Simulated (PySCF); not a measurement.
Someone meant to run M062X/def2-SVP (PySCF) on BiI₂, charge +1, singlet, at a GFN2-xTB geometry (such geometries of metal compounds can be far from the true shape) (core potentials on Bi, I).

Input for PySCF:
```python
from pyscf import gto, scf, dft

mol = gto.Mole()
mol.atom = '''
    Bi    0.867673    0.431136    0.277186
    I    -1.008840    1.166166   -1.524757
    I    -0.349968   -1.841342    1.090673
'''
mol.basis = 'def2-svp'
mol.ecp = {'Bi': 'def2-svp', 'I': 'def2-svp'}
mol.charge = 2
mol.spin = 0
mol.verbose = 4
mol.build()

mf = dft.RKS(mol)
mf.xc = 'm062x'
mf.kernel()
mf.analyze()
```

Output, abridged:

```
Traceback (most recent call last):
  File "input.py", line 14, in <module>
  File "site-packages/pyscf/gto/mole.py", line 2604, in build
  File "site-packages/pyscf/gto/mole.py", line 2392, in nelec
RuntimeError: Electron number 71 and spin 0 are not consistent
Note mol.spin = 2S = Nalpha - Nbeta, not 2S+1
```

Question: Diagnose this run.

Answer: The charge was typed as 2. The program stops before any SCF cycle: `RuntimeError: Electron number 71 and spin 0 are not consistent`. Mend: charge=1.
```diff
 mol.ecp = {'Bi': 'def2-svp', 'I': 'def2-svp'}
-mol.charge = 2
+mol.charge = 1
 mol.spin = 0
```
The mended run converges to -809.53281 Eh.
